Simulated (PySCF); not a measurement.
fluoromethane (CH3F), singlet, at a GFN2-xTB geometry.

Input for PySCF:
```python
from pyscf import gto, scf, dft

mol = gto.M(
    atom='''
C    -0.61381076    0.09837073    0.07127920
F     0.72439532   -0.11609326   -0.08412091
H    -0.86205911   -0.06032531    1.12128664
H    -0.82870216    1.12501025   -0.22731794
H    -1.14593208   -0.61006993   -0.56455569
''',
    basis='aug-cc-pvdz',
    verbose=4,
)

mf = dft.RKS(mol)
mf.xc = 'pbe0'
mf.kernel()
```

### Question
Estimate the HOMO energy that PBE0/aug-cc-pVDZ (PySCF) returns for this input.

### Answer
-9.82 eV

### Question
Estimate the Mulliken (on the basis functions themselves) charges in atom order that PBE0/aug-cc-pVDZ returns for this input.

### Answer
C1 0.95, F2 -0.42, H3 -0.18, H4 -0.18, H5 -0.18

### Question
What dipole moment does PBE0/aug-cc-pVDZ give?

### Answer
1.73 D
